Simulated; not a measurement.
A nudged elastic band was laid between two geometries of CH6Si + FH + FH (12 atoms, charge 0, multiplicity 1).

The calculation used RKS CAM-B3LYP-D4/def2-mTZVP.

| Property | Result |
| --- | --- |
| movable images | 7 |
| climbing image | yes |
| spring | 5.0 eV/Å² |
| optimiser | quadratic models (default) |
| start path | through a guess of the saddle point |
| force threshold | 0.05 eV/Å |
| iteration limit | 60 |
| end points | relaxed |

Initial state:

```xyz
12
Properties=species:S:1:pos:R:3
Si -0.550 -1.091 -0.578
H 0.419 -1.370 0.532
H -0.469 -2.273 -1.462
H -1.887 -1.032 0.045
C -0.082 0.492 -1.442
H 0.401 1.431 2.051
F -0.194 1.987 1.577
H 1.027 -0.613 1.740
F 1.297 0.001 2.407
H -0.763 0.696 -2.268
H -0.127 1.333 -0.752
H 0.927 0.440 -1.852
```

Final state:

```xyz
12
Properties=species:S:1:pos:R:3
Si -1.299 -0.306 -0.276
H 2.050 -1.814 0.734
H -1.054 -1.758 -0.233
H -2.692 -0.028 -0.670
C -0.058 0.606 -1.302
H 0.330 0.813 1.928
F -1.161 0.223 1.269
H 2.031 -1.175 1.119
F 1.238 1.041 1.998
H -0.074 0.252 -2.335
H -0.263 1.677 -1.317
H 0.952 0.467 -0.916
```

(1) What changes between the two ends?

(2) What energy profile does the band end with?

(3) What is the geometry of the highest image?

## Answers

(1) Bonds broken: Si1–H2, H6–F7, H8–F9. Bonds formed: Si1–F7, H2–H8, H6–F9. CH6Si + FH + FH becomes CH5FSi + FH + H2.

(2) The forces met the threshold. The highest image is number 3 of 0 to 8, 32.1 kcal/mol above the first end and 57.8 kcal/mol above the last; the last end lies 25.6 kcal/mol below the first. Neighbouring images differ by up to 1.4 eV, so the band resolves the path poorly. A vibrational analysis at the climbing image gives one clearly imaginary mode, 1194i cm⁻¹: a first-order saddle point. The orbitals stay closed-shell, which can raise the energy where a bond breaks towards radicals; this wasn't checked here.

| image | path coordinate (Å) | energy (kcal/mol) | Si1–H2 (Å) | H6–F7 (Å) | H8–F9 (Å) |
| --- | --- | --- | --- | --- | --- |
| 0 | 0.00 | 0.0 | 1.50 | 0.94 | 0.95 |
| 1 | 0.81 | 0.4 | 1.50 | 0.94 | 0.95 |
| 2 | 1.61 | 4.7 | 1.50 | 0.95 | 0.96 |
| 3 | 2.42 | 32.1 | 1.69 | 1.16 | 1.27 |
| 4 | 3.24 | 0.7 | 2.20 | 1.51 | 1.79 |
| 5 | 4.05 | -19.9 | 2.72 | 1.67 | 2.16 |
| 6 | 4.87 | -24.8 | 3.32 | 1.74 | 2.45 |
| 7 | 5.69 | -25.4 | 3.61 | 1.73 | 2.51 |
| 8 | 6.50 | -25.6 | 3.81 | 1.73 | 2.51 |

(3) 
```xyz
12
Properties=species:S:1:pos:R:3
Si -0.618 -0.565 -0.204
H 0.599 -1.203 0.785
H -0.425 -1.898 -0.849
H -2.002 -0.635 0.286
C -0.064 0.650 -1.497
H 0.444 0.704 1.886
F -0.453 0.871 1.162
H 1.010 -0.732 1.450
F 1.318 0.146 2.308
H -0.464 0.356 -2.469
H -0.370 1.668 -1.272
H 1.024 0.638 -1.587
```

Time of the run: 7.3 min on 4 threads of Arm Neoverse N1, on a shared host, peak memory 0.27 GiB.
